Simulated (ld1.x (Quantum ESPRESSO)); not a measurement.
# Pseudopotential generation for Ti: TM, PBEsol, scalar-relativistic.

ld1.x (Quantum ESPRESSO) 7.5 input, shortened:

```
&input
   title='Ti', zed=22., rel=1, dft='PBESOL', iswitch=3,
   config='[Ar] 3d2 4s1 4p0'
 /
 &inputp
   pseudotype=2, tm=.true., lloc=2,
   nlcc=.false.
 /
3
4S  1  0   1.00   0.00  2.55  2.55  0.0
4P  2  1   0.00   0.00  3.20  3.20  0.0
3D  3  2   2.00   0.00  2.00  2.00  0.0
 &test
   configts(1)='3d2 4s1 4p0'
 /
```

Calculated quality:

- Cutoffs needed: 50 Ry and 60 Ry (the cutoffs (Ry, on a coarse ladder) from which the occupation-weighted sum of valence levels, in a spherical-Bessel basis at the reference potential, stays within 10 and 1 mRy of its value at 400 Ry)
- Ghost test: ghost states, extra bound levels that the all-electron valence spectrum of the same l lacks: s at -120.0 eV, p at -44.7 eV; a true bound ghost makes a file unfit for plane-wave use (spherical-Bessel basis up to 400 Ry, 20 bohr box)
- Largest excitation error: +279 meV (all-electron minus pseudo) for 3d1 4s0 4p0, out of 7 test configurations

Generation and tests took about 4.6 s on one core of a shared server CPU.
